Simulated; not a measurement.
Reactions of `FC(S)[TeH]`.

Calculated with an electronic-structure code (gas phase, PBE0-D4/def2-TZVP geometries, no zero-point term in ΔE). CCSD(T)/CBS is the MP2 limit (def2-TZVPP, def2-QZVPP) plus CCSD(T) − MP2 in def2-TZVPP, frozen cores. This one scheme is used for every species. def2 core potentials past Kr. For Te outer-core shells are correlated without core-valence functions, which leaves a few kJ/mol of doubt a bond. Each species was taken in one conformer, which may not be the lowest.

(1) Order these by ΔE at CCSD(T)/CBS, lowest first. (Best estimate.)
A. `FC(S)[TeH]` + BH₃ → `B[TeH]` + `FCS`
B. `FC(S)[TeH]` + H₂ → `FCS` + H₂Te
C. `FC(S)[TeH]` + NH₃ → `NC(F)[TeH]` + H₂S

Largest T1 diagnostic: 0.015, for `B[TeH]`.

Answers

(1) A (-1.37 eV), B (-0.66 eV), C (0.00 eV).

Wall times of runs on species here: MP2/def2-QZVPP single point (3 runs), 7 to 21 s each. They ran on 2 threads of AMD EPYC 9R45 or Arm Neoverse V1. Shared hosts; development build.
